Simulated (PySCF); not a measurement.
HAlBr2O (SMILES [OH][Al]([Br])[Br]), singlet, geometry from GFN2-xTB (such geometries of metal compounds can be far from the true shape); B3LYP/6-31G, C-PCM(acetonitrile) in PySCF.

PySCF was given this input:
```python
from pyscf import gto, scf, dft, solvent

mol = gto.Mole()
mol.atom = '''
    Al    0.52314072   -0.16002934    0.38517703
    Br   -1.22013567   -1.56759525    0.25268460
    Br    0.54205674    1.77502036   -0.75193923
    O     1.79916875   -0.55036777    1.32468847
    H     2.53858319   -0.77655549    1.86910310
'''
mol.basis = '6-31g'
mol.verbose = 4
mol.build()

mf = dft.RKS(mol)
mf.xc = 'b3lyp'
mf = mf.PCM()
mf.with_solvent.method = 'C-PCM'
mf.with_solvent.eps = 35.688
mf.kernel()
```

It wrote (shortened):

```
PySCF version 2.14.0

[INPUT] verbose = 4
[INPUT] num. atoms = 5
[INPUT] num. electrons = 92
[INPUT] charge = 0
[INPUT] spin (= nelec alpha-beta = 2S) = 0
[INPUT] symmetry False subgroup None
[INPUT] Mole.unit = angstrom
[INPUT] Symbol           X                Y                Z      unit          X                Y                Z       unit  Magmom
[INPUT]  1 Al     0.523140720000  -0.160029340000   0.385177030000 AA    0.988592685408  -0.302411624495   0.727879096173 Bohr   0.0
[INPUT]  2 Br    -1.220135670000  -1.567595250000   0.252684600000 AA   -2.305722251113  -2.962325696669   0.477504689895 Bohr   0.0
[INPUT]  3 Br     0.542056740000   1.775020360000  -0.751939230000 AA    1.024338782575   3.354302345927  -1.420959207016 Bohr   0.0
[INPUT]  4 O      1.799168750000  -0.550367770000   1.324688470000 AA    3.399936189376  -1.040044353088   2.503298408669 Bohr   0.0
[INPUT]  5 H      2.538583190000  -0.776555490000   1.869103100000 AA    4.797226973525  -1.467477196627   3.532092957576 Bohr   0.0

nuclear repulsion = 518.252029604647
number of shells = 36
number of NR pGTOs = 252
number of NR cGTOs = 78
basis = 6-31g
ecp = {}

******** <class 'pyscf.solvent._attach_solvent.PCMRKS'> ********
method = PCMRKS
initial guess = minao
damping factor = 0
level_shift factor = 0
DIIS = <class 'pyscf.scf.diis.CDIIS'>
diis_start_cycle = 1
diis_space = 8
diis_damp = 0
SCF conv_tol = 1e-09
SCF conv_tol_grad = None
SCF max_cycles = 50
direct_scf = True
direct_scf_tol = 1e-13
XC library pyscf.dft.libxc version 7.1.2
    S. Lehtola, C. Steigemann, M. J. T. Oliveira, and M. A. L. Marques,  SoftwareX 7, 1–5 (2018)
XC functionals = b3lyp
    P. J. Stephens, F. J. Devlin, C. F. Chabalowski, and M. J. Frisch,  J. Phys. Chem. 98, 11623 (1994)
radial grids:
    Treutler-Ahlrichs [JCP 102, 346 (1995); DOI:10.1063/1.469408] (M4) radial grids

becke partition: Becke, JCP 88, 2547 (1988); DOI:10.1063/1.454033
pruning grids: <function nwchem_prune>
grids dens level: 3
symmetrized grids: False
atomic radii adjust function: <function treutler_atomic_radii_adjust>
small_rho_cutoff = 0
******** <class 'pyscf.solvent.pcm.PCM'> (In testing) ********

WARN: PCM is an experimental feature. It is still in testing.
Features and APIs may be changed in the future.

lebedev_order = 29 (302 grids per sphere)
eps = 35.688
frozen = False
Set gradient conv threshold to 3.16228e-05
Initial guess from minao.
tot grids = 83920
PCM E_diel = -0.00103127105943602
Solvent Energy = -0.00103127105943602
init E= -5464.21086071544
  HOMO = -0.327141961794045  LUMO = -0.0743349848233472  gap/eV = 6.87923
PCM E_diel = -0.023090534273313
Solvent Energy = -0.023090534273313
cycle= 1 E= -5465.8570926309  delta_E= -1.65  |g|= 0.863  |ddm|= 2.31
  HOMO = -0.153264433970632  LUMO = -0.0385773647620229  gap/eV = 3.12079
PCM E_diel = -0.0262028927125397
Solvent Energy = -0.0262028927125397
cycle= 2 E= -5465.45716169225  delta_E=  0.4  |g|= 1.63  |ddm|= 2.29
  HOMO = -0.28617232868125  LUMO = -0.0510219924758708  gap/eV = 6.39877
PCM E_diel = -0.0119477189548665
Solvent Energy = -0.0119477189548665
cycle= 3 E= -5465.99980812976  delta_E= -0.543  |g|= 0.184  |ddm|= 1.65
  HOMO = -0.303646837498887  LUMO = -0.0518872231740288  gap/eV = 6.85073
PCM E_diel = -0.0146268509402731
Solvent Energy = -0.0146268509402731
cycle= 4 E= -5466.00717171762  delta_E= -0.00736  |g|= 0.0498  |ddm|= 0.299
  HOMO = -0.299632686459222  LUMO = -0.0502377735455646  gap/eV = 6.78638
PCM E_diel = -0.0141830618019506
Solvent Energy = -0.0141830618019506
cycle= 5 E= -5466.00757931547  delta_E= -0.000408  |g|= 0.00483  |ddm|= 0.057
  HOMO = -0.299007240045813  LUMO = -0.0501748703591107  gap/eV = 6.77107
PCM E_diel = -0.0140656408783669
Solvent Energy = -0.0140656408783669
cycle= 6 E= -5466.00758763644  delta_E= -8.32e-06  |g|= 0.000806  |ddm|= 0.0103
  HOMO = -0.299108311815284  LUMO = -0.0501807076193979  gap/eV = 6.77367
PCM E_diel = -0.0140812117371724
Solvent Energy = -0.0140812117371724
cycle= 7 E= -5466.00758785056  delta_E= -2.14e-07  |g|= 6.04e-05  |ddm|= 0.00143
  HOMO = -0.299103868778539  LUMO = -0.0501794798232678  gap/eV = 6.77358
PCM E_diel = -0.0140808413947941
Solvent Energy = -0.0140808413947941
cycle= 8 E= -5466.00758785182  delta_E= -1.26e-09  |g|= 7.5e-06  |ddm|= 0.000114
  HOMO = -0.299103539603908  LUMO = -0.0501791494422155  gap/eV = 6.77358
PCM E_diel = -0.0140808688043488
Solvent Energy = -0.0140808688043488
cycle= 9 E= -5466.00758785183  delta_E= -1.82e-12  |g|= 1.48e-06  |ddm|= 1.21e-05
  HOMO = -0.299103493808545  LUMO = -0.0501791467277228  gap/eV = 6.77358
PCM E_diel = -0.0140808717368346
Solvent Energy = -0.0140808717368346
Extra cycle  E= -5466.00758785183  delta_E= -3.64e-12  |g|= 2.18e-06  |ddm|= 3.56e-06
converged SCF energy = -5466.00758785183
```
